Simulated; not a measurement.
`BBC` + `[OH][GaH][CH2][AlH2]` → `CB[CH2][AlH2]` + `[BH2][GaH][OH]`  (redistribution)

Computed with an electronic-structure code on PBE0-D4/def2-TZVP structures; ΔE is electronic, products minus reactants. CBS: MP2 limit from def2 TZ/QZ plus the TZ coupled-cluster correction, frozen cores. Functionals use def2-TZVPP. For Ga outer-core shells are correlated without core-valence functions, which leaves a few kJ/mol of doubt a bond. Scalar relativity is left out up to krypton. Each species was taken in one conformer, which may not be the lowest.

```csv
level,ΔE (kcal/mol)
r2SCAN-D4,-2.7
HF/def2-QZVPP,-2.6
```

(1) What does CCSD(T)/CBS give? (Best estimate.)

Largest T1 diagnostic among the species: 0.015.

Answers

(1) Computed: -3.1 kcal/mol. The listed levels differ from it by 0.4, 0.5 kcal/mol.

In def2-TZVPP, CCSD(T) changes the Hartree–Fock value by −0.9 kcal/mol (the triples alone add −0.1 kcal/mol) and MP2 changes it by −0.7 kcal/mol.

CCSD(T)/CBS has its own doubt, a few kJ/mol and more with outer-core shells, so smaller differences from it don't rank the levels.

Wall-clock times of runs on species here (7 to 12 atoms): PBE0-D4/def2-TZVPP single point (4 runs), 1.8 to 5 s each; CCSD(T)/def2-TZVPP single point (4 runs), 21 s to 5.4 min each. They ran on 2 to 4 threads of various AMD EPYC and Arm Neoverse processors. The hosts were shared with other jobs. The program was a development build.
